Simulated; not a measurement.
Consider the formal exchange of groups at a B–B bond: `BB[SiH3]` + `C/N=C/O` → `BN=CO` + `CB[SiH3]`.

Program: an electronic-structure code. Geometries: PBE0-D4/def2-TZVP. ΔE: electronic, gas phase. CCSD(T)/CBS is the MP2 limit (def2-TZVPP, def2-QZVPP) plus CCSD(T) − MP2 in def2-TZVPP, frozen cores. Functionals use def2-TZVPP. B3LYP here is the variant with VWN-RPA as its local correlation; programs differ in this. One conformer a species, not always the lowest.

```tsv
level	ΔE (kcal/mol)
r2SCAN-D4	-40.3
B97M-V	-38.8
B2PLYP	-41.0
B3LYP	-40.9
r2SCANh	-40.4
LC-ωPBE	-40.0
MP2/def2-TZVPP	-41.6
HF/CBS(def2)	-38.3
```

Problem. What does CCSD(T)/CBS give? (Estimate.)

Solution. Computed: -39.7 kcal/mol. The listed levels differ from it by -0.6, 0.9, -1.3, -1.2, -0.7, -0.3, -1.9, 1.4 kcal/mol.

Largest T1 diagnostic among the species: 0.015.

At CCSD(T), def2-SVP lies −2.4 kcal/mol from the extrapolated value and def2-TZVPP +0.1 kcal/mol. Leaving LDA and LC-ωPBE aside and taking each functional with its dispersion term where it has one, the values, not all of them listed here, spread over 2.4 kcal/mol, from CAM-B3LYP-D4 to B97M-V. LDA lies −2.0 kcal/mol from PBE without D4. In def2-TZVPP, CCSD(T) changes the Hartree–Fock value by −1.3 kcal/mol (the triples alone add −0.4 kcal/mol) and MP2 changes it by −3.2 kcal/mol.

CCSD(T)/CBS has its own doubt, a few kJ/mol and more with outer-core shells, so smaller differences from it don't rank the levels.

Wall times of runs on species here (8 to 10 atoms): LC-wPBE/def2-TZVPP single point (3 runs), 1.2 to 3.3 s each; CAM-B3LYP-D4/def2-TZVPP single point (4 runs), 1.5 to 3.9 s each; MP2/def2-QZVPP single point (4 runs), 9.5 to 22 s each; PBE0-D4/def2-TZVP vibrational analysis (4 runs), 47 s to 2 min each. They ran on 2 threads of various Arm Neoverse and Intel Xeon processors (where recorded). Some hosts were shared with other jobs. The program was a development build.
